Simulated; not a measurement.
Fr I, 87 electrons, occupied as [Rn] 7s0.75 7p0.25 (fractional occupations, a model configuration).

Method: scalar-relativistic Kohn-Sham, exchange-only B88, spin-unpolarised, spherical densities, point nucleus; computed with a radial shooting solver on a logarithmic mesh with Libxc functionals.

Energy parts (eV):
part                   energy
total              -660012.85
kinetic             760709.87
electron-nucleus  -1658747.65
Hartree             249568.72
exchange            -11543.79

Orbitals (lengths in bohr, moments of r in powers of bohr; r(90%) holds 90 % of the orbital's charge):
orbital  occ.  eigenvalue (eV)  r(90%)
1s          2        -101428.6  0.0272
2s          2        -18554.44  0.0969
2p          6        -15676.79  0.0934
3s          2        -4575.993   0.235
3p          6        -3765.435   0.245
3d         10        -3003.296   0.230
4s          2        -1106.245   0.501
4p          6        -841.0888   0.542
4d         10        -554.4692   0.580
4f         14        -243.3135   0.622
5s          2        -221.0419    1.06
5p          6        -142.7546    1.21
5d         10         -56.8668    1.52
6s          2         -27.9008    2.53
6p          6         -11.6870    3.34
7s       0.75          -1.9765    8.49
7p       0.25          -0.5405    14.9

The highest occupied level is 7p at -0.540 eV. Summed over all electrons, <r^2> = 121.1 bohr^2, which gives a Langevin (diamagnetic) susceptibility term of -95.9 x 10^-6 cm^3/mol.

Time and hardware: the calculation behind this took 0.29 s (wall time) on one thread (processor not recorded).
